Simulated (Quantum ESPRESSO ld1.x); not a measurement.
Q: All-electron atom: Pu44+ in [Kr] 4d10 4f4. Method: Dirac Kohn-Sham, LDA (Slater exchange, VWN5 correlation), spin-unpolarised, spherical densities, point nucleus; open shells are shared between the two j in proportion to 2j + 1; computed with ld1.x of Quantum ESPRESSO 7.5. Some entries of the table are withheld. Estimate them.

orbital     occ.  eigenvalue (eV)  r(max) (bohr)
1s1/2          2          -123919            (1)
2s1/2          2         -24871.8        0.04695
2p1/2          2         -24066.0        0.03330
2p3/2          4         -19804.0        0.04251
3s1/2          2         -7708.69         0.1325
3p1/2          2         -7346.59         0.1224
3p3/2          4         -6347.77         0.1405
3d3/2          4         -5785.21         0.1078
3d5/2          6         -5584.62         0.1126
4s1/2          2              (2)         0.2876
4p1/2          2              (3)         0.2825
4p3/2          4              (4)         0.3137
4d3/2          4         -2500.23         0.2979
4d5/2          6         -2441.61         0.3064
4f5/2    1.71429         -2127.77         0.2499
4f7/2    2.28571         -2110.28         0.2532

A: 
(1) 1s1/2 r(max) (bohr): 0.007800
(2) 4s1/2 eigenvalue (eV): -3216.76
(3) 4p1/2 eigenvalue (eV): -3053.75
(4) 4p3/2 eigenvalue (eV): -2753.62

Run time: the calculation behind this took 0.74 s of wall time on one thread (processor not recorded).
